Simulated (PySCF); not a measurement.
Someone meant to run PySCF with CASSCF(4,6)/STO-3G on BClFI, singlet, geometry from GFN2-xTB (all electrons, no relativity).

PySCF was given this input:
```python
from pyscf import gto, scf, mcscf
import numpy

mol = gto.Mole()
mol.atom = '''
    B     0.444135   -0.627423    0.764576
    Cl    2.097846   -0.970903    0.545197
    F    -0.171625   -1.127268    1.812190
    I    -0.685650    0.562035   -0.554735
'''
mol.basis = 'sto-3g'
mol.charge = 0
mol.spin = 0
mol.verbose = 4
mol.build()

mf = scf.RHF(mol)
mf.kernel()
mc = mcscf.CASSCF(mf, 4, 6)
mc.fix_spin_(ss=0.0)
mc.kernel()
occ = numpy.linalg.eigvalsh(mc.fcisolver.make_rdm1(mc.ci, mc.ncas, mc.nelecas))[::-1]
ss = mc.fcisolver.spin_square(mc.ci, mc.ncas, mc.nelecas)[0]
print('natural occupations', occ.round(4), ' <S^2>', round(ss, 4))
```

Output, abridged:

```
PySCF version 2.14.0

[INPUT] verbose = 4
[INPUT] num. atoms = 4
[INPUT] num. electrons = 84
[INPUT] charge = 0
[INPUT] spin (= nelec alpha-beta = 2S) = 0
[INPUT] symmetry False subgroup None
[INPUT] Mole.unit = angstrom
[INPUT] Symbol           X                Y                Z      unit          X                Y                Z       unit  Magmom
[...]
nuclear repulsion = 369.504779295713
number of shells = 22
number of NR pGTOs = 138
number of NR cGTOs = 46
basis = sto-3g
ecp = {}

******** <class 'pyscf.scf.hf.RHF'> ********
method = RHF
initial guess = minao
damping factor = 0
level_shift factor = 0
DIIS = <class 'pyscf.scf.diis.CDIIS'>
diis_start_cycle = 1
diis_space = 8
diis_damp = 0
SCF conv_tol = 1e-09
SCF conv_tol_grad = None
SCF max_cycles = 50
direct_scf = True
direct_scf_tol = 1e-13
Set gradient conv threshold to 3.16228e-05
Initial guess from minao.
init E= -7405.83864348298
[...]
cycle= 1 E= -7427.68166613774  delta_E= -21.8  |g|= 0.541  |ddm|= 2.67
[...]
cycle= 2 E= -7427.79848337548  delta_E= -0.117  |g|= 0.205  |ddm|= 1.27
[...]
cycle= 3 E= -7427.81290701002  delta_E= -0.0144  |g|= 0.025  |ddm|= 0.316
[...]
cycle= 4 E= -7427.81332964584  delta_E= -0.000423  |g|= 0.00436  |ddm|= 0.0706
[...]
cycle= 5 E= -7427.81334732185  delta_E= -1.77e-05  |g|= 0.00132  |ddm|= 0.0142
[...]
cycle= 6 E= -7427.81334955605  delta_E= -2.23e-06  |g|= 0.000307  |ddm|= 0.00576
[...]
cycle= 7 E= -7427.81334966966  delta_E= -1.14e-07  |g|= 4.89e-05  |ddm|= 0.00149
[...]
cycle= 8 E= -7427.81334967181  delta_E= -2.15e-09  |g|= 9.18e-06  |ddm|= 0.000188
[...]
cycle= 9 E= -7427.81334967188  delta_E= -7.19e-11  |g|= 1.97e-06  |ddm|= 2.85e-05
[...]
Extra cycle  E= -7427.81334967188  delta_E=    0  |g|= 8.88e-07  |ddm|= 3.87e-06
converged SCF energy = -7427.81334967188

******** <class 'pyscf.mcscf.mc1step.CASSCF'> ********
CAS (3e+3e, 4o), ncore = 39, nvir = 3
max_cycle_macro = 50
max_cycle_micro = 4
conv_tol = 1e-07
conv_tol_grad = None
orbital rotation max_stepsize = 0.02
orbital rotation threshold for CI restart = 0.01
augmented hessian ah_max_cycle = 30
augmented hessian ah_conv_tol = 1e-12
augmented hessian ah_linear dependence = 1e-14
augmented hessian ah_level shift = 1e-08
augmented hessian ah_start_tol = 2.5
augmented hessian ah_start_cycle = 3
augmented hessian ah_grad_trust_region = 3
kf_trust_region = 3
kf_interval = 4
ci_response_space = 4
ci_grad_trust_region = 3
with_dep4 0
natorb = False
canonicalization = True
sorting_mo_energy = False
[...]
CASCI E = -7427.81397824829  S^2 = 0.0000000
[...]
macro iter  32 (  7 JK    2 micro), CASSCF E = -7427.82645555907  dE = -1.89943785e-06  S^2 = 0.0000000
               |grad[o]|=0.000167  |grad[c]|=0.0014  |ddm|=0.000354  |maxRot[o]|=0.0142
macro iter  33 (  5 JK    1 micro), CASSCF E = -7427.82645687072  dE = -1.31165325e-06  S^2 = 0.0000000
               |grad[o]|=0.000138  |grad[c]|=0.00101  |ddm|=0.000373  |maxRot[o]|=0.00664
macro iter  34 (  4 JK    1 micro), CASSCF E = -7427.82645780431  dE = -9.33587216e-07  S^2 = 0.0000000
               |grad[o]|=0.000113  |grad[c]|=0.000852  |ddm|=0.000321  |maxRot[o]|=0.00523
macro iter  35 (  7 JK    1 micro), CASSCF E = -7427.82645850987  dE = -7.05558705e-07  S^2 = 0.0000000
               |grad[o]|=9.81e-05  |grad[c]|=0.000732  |ddm|=0.000282  |maxRot[o]|=0.00479
macro iter  36 (  7 JK    1 micro), CASSCF E = -7427.82645903893  dE = -5.29061253e-07  S^2 = 0.0000000
               |grad[o]|=0.000108  |grad[c]|=0.000633  |ddm|=0.000249  |maxRot[o]|=0.00471
macro iter  37 (  6 JK    1 micro), CASSCF E = -7427.82645942313  dE = -3.84201485e-07  S^2 = 0.0000000
               |grad[o]|=7.47e-05  |grad[c]|=0.000544  |ddm|=0.000214  |maxRot[o]|=0.00338
macro iter  38 (  5 JK    1 micro), CASSCF E = -7427.82645970510  dE = -2.81974280e-07  S^2 = 0.0000000
               |grad[o]|=6.31e-05  |grad[c]|=0.000468  |ddm|=0.000181  |maxRot[o]|=0.00291
macro iter  39 (  4 JK    1 micro), CASSCF E = -7427.82645991337  dE = -2.08271558e-07  S^2 = 0.0000000
               |grad[o]|=5.26e-05  |grad[c]|=0.000403  |ddm|=9.89e-05  |maxRot[o]|=0.0025
macro iter  40 (  3 JK    1 micro), CASSCF E = -7427.82646006241  dE = -1.49038897e-07  S^2 = 0.0000000
               |grad[o]|=4.32e-05  |grad[c]|=0.000347  |ddm|=9.48e-05  |maxRot[o]|=0.00206
macro iter  41 (  3 JK    1 micro), CASSCF E = -7427.82646017281  dE = -1.10396286e-07  S^2 = 0.0000000
               |grad[o]|=3.71e-05  |grad[c]|=0.000299  |ddm|=8.88e-05  |maxRot[o]|=0.00179
macro iter  42 (  3 JK    1 micro), CASSCF E = -7427.82646025602  dE = -8.32133082e-08  S^2 = 0.0000000
               |grad[o]|=3.59e-05  |grad[c]|=0.000259  |ddm|=7.89e-05  |maxRot[o]|=0.00152
1-step CASSCF converged in  42 macro (443 JK 104 micro) steps
CASSCF canonicalization
Density matrix diagonal elements [1.99868306 1.99695741 1.99066177 0.01369776]
CASSCF energy = -7427.82646025602
CASCI E = -7427.82646025602  E(CI) = -14.7216196890931  S^2 = 0.0000000
natural occupations [1.9997 1.9996 1.988  0.0127]  <S^2> 0.0
```

Problem. What went wrong, and how is it mended?

Solution. The numbers of orbitals and electrons are swapped; PySCF takes orbitals first. The run ends without an error, but with the wrong result: -7427.82646 Eh against -7427.85026 Eh for the correct input (14.93 kcal/mol). Mend: CASSCF(mf, 6, 4).
```diff
 mf.kernel()
-mc = mcscf.CASSCF(mf, 4, 6)
+mc = mcscf.CASSCF(mf, 6, 4)
 mc.fix_spin_(ss=0.0)
```
